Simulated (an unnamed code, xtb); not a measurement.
PBE-D3(BJ) against PBE0-D3(BJ) for SnI2, multiplicity 1. Each level is taken at its own relaxed geometries (xtb for GFN2-xTB; the unnamed code for the rest; where no basis is named, def2-TZVP with def2 ECPs; correlated levels with the program's default frozen cores; DFT functionals carry a dispersion term only where D3 is named).

The structure compared is the lowest at PBE0-D3(BJ) among those that both levels reach and that pass the checks made (modes over 15 cm⁻¹, clear bonding, no singlet with degenerate open orbitals and, where defined, T1 under 0.022 for singlets or 0.03 for open shells and <S²> within 0.1 of the pure value). Its geometry at PBE-D3(BJ):

```xyz
3

Sn     0.0340     0.0196     1.1678
I      1.0538    -1.8467    -0.5843
I     -1.0877     1.8271    -0.5835
```
Charge 0, spin multiplicity 1.

```tsv
quantity	GFN2-xTB	PBE-D3(BJ)	PBE0-D3(BJ)	MP2
lost Sn–I; formed I–I (bonds: 1 I–I, 1 I–Sn) (Cs) above [I][Sn][I] (C2v) (kcal/mol)	-	51.9	…	-
mean I–Sn bond (Å)	2.735	2.755	…	2.703
highest mode (cm⁻¹)	218	185	…	202
harmonic zero-point energy (kcal/mol)	0.69	0.60	…	0.66
```

Question: Estimate the withheld PBE0-D3(BJ) values from the levels shown.

Answer: 
- lost Sn–I; formed I–I (bonds: 1 I–I, 1 I–Sn) (Cs) above [I][Sn][I] (C2v) (kcal/mol), PBE0-D3(BJ): 59.7
- mean I–Sn bond (Å), PBE0-D3(BJ): 2.727
- highest mode (cm⁻¹), PBE0-D3(BJ): 195
- harmonic zero-point energy (kcal/mol), PBE0-D3(BJ): 0.64

PBE-D3(BJ) − PBE0-D3(BJ): lost Sn–I; formed I–I (bonds: 1 I–I, 1 I–Sn) (Cs) above [I][Sn][I] (C2v) (kcal/mol) -7.7; mean I–Sn bond (Å) +0.028; highest mode (cm⁻¹) -10; harmonic zero-point energy (kcal/mol) -0.03.

A dash: that level gave no like point that passes the checks.

Energy differences are electronic, without zero-point terms. The ab initio and DFT runs are restricted. MP2 started from a stationary point reached with PBE0-D3(BJ)/def2-TZVP with def2 ECPs. Only some starts were tried; other isomers or loose complexes may lie lower. Modes are matched by rank, not by symmetry. 

PBE0-D3(BJ) is itself an approximate functional, so these are differences between two approximations. Differences are taken before rounding.
Bonds are judged by distance (1.2 times the sum of covalent radii, 1.32 for bridging hydrogen, 1.5 where pieces are held stiffly; atoms across a flat four-ring of two O, N, S or halogen bridges, and doubly bridged s-block atoms, are not joined).
